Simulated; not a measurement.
P2+, 13 electrons, occupied as [Ne] 3s2 3p0.75 3d0.25 (fractional occupations, a model configuration). Method: non-relativistic Kohn-Sham, LDA (Slater exchange, Perdew-Zunger correlation), spin-unpolarised, spherical densities, point nucleus; computed with a radial shooting solver on a logarithmic mesh with Libxc functionals.

Normalised radial functions P(r) = r R(r), r in bohr:

```
   r/bohr * 1s, o 3p (the largest magnitude, 2.78, reaches the edge; | marks zero, & curves that meet)
 0.008523                             o       *
  0.01119                             o         *
  0.01457                             o            *
  0.01912                             o               *
   0.0249                             o                  *
  0.03268                             o                     *
  0.04255                             o                        *
  0.05585                             |o                         *
  0.07331                             |o                         *
  0.09546                             |o                       *
   0.1253                             | o                   *
   0.1632                             |  o            *
   0.2142                             |  o      *
   0.2789                             |   o*
    0.366                             | *o
   0.4766                             |*o
   0.6256                             &
   0.8146                          o  *
    1.069                        o    *
    1.392                      o      *
    1.828                      o      *
     2.38                       o     *
    3.124                         o   *
    4.067                           o *
    5.339                             &
    6.952                             &
    9.125                             &
    11.88                             &
     15.6                             &
```

1s: eigenvalue -2095.0 eV, 0 radial nodes, <r> = 0.104 bohr, 90 % of the charge inside 0.186 bohr. 3p: eigenvalue -24.778 eV, 1 radial node at r = 0.634 bohr, <r> = 1.96 bohr, 90 % of the charge inside 2.98 bohr.

Run time: the run behind this took 0.06 s of wall time on one thread of Arm Neoverse V2. The host was shared, so the time is rough.
